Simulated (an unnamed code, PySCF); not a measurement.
Constitutional and geometric isomers with formula C3H6S. Gas-phase values, no solvent. One relaxed conformer stands for each flexible species; it need not be the lowest. Strings in code marks are SMILES.

Quantity: vertical ionisation energy (energy after one electron is removed minus that of the parent at the parent's geometry), in eV. The restricted reference of `CC(C)=S` is unstable towards unrestricted orbitals.

Level 1: frozen-core MP2/cc-pVTZ // PBE0-D3(BJ)/def2-TZVP (unnamed code)
Level 2: PBE/6-31G* // PBE0-D3(BJ)/def2-TZVP (PySCF)
Level 3: minus the HOMO energy of HF/3-21G // PBE0-D3(BJ)/def2-TZVP (PySCF)
Level 4: HF/6-31G* // PBE0-D3(BJ)/def2-TZVP (PySCF)

```
species                                               level 1  level 2  level 3  level 4
----------------------------------------------------  -------  -------  -------  -------
`C1CSC1`                                                 8.72     8.38     9.19     7.58
`C=CCS` (C–C–C–S torsion -119°, C–C–S–H torsion 57°)     9.32     8.71     9.71     8.64
`CC(C)=S`                                                8.69     8.35     9.06     7.38
`C/C=C/S` (C–C–S–H torsion 0°)                           8.60     8.08     8.69     7.48
`SC1CC1` (H–S–C–C torsion 37°)                           8.94     8.47     9.38     7.96
```
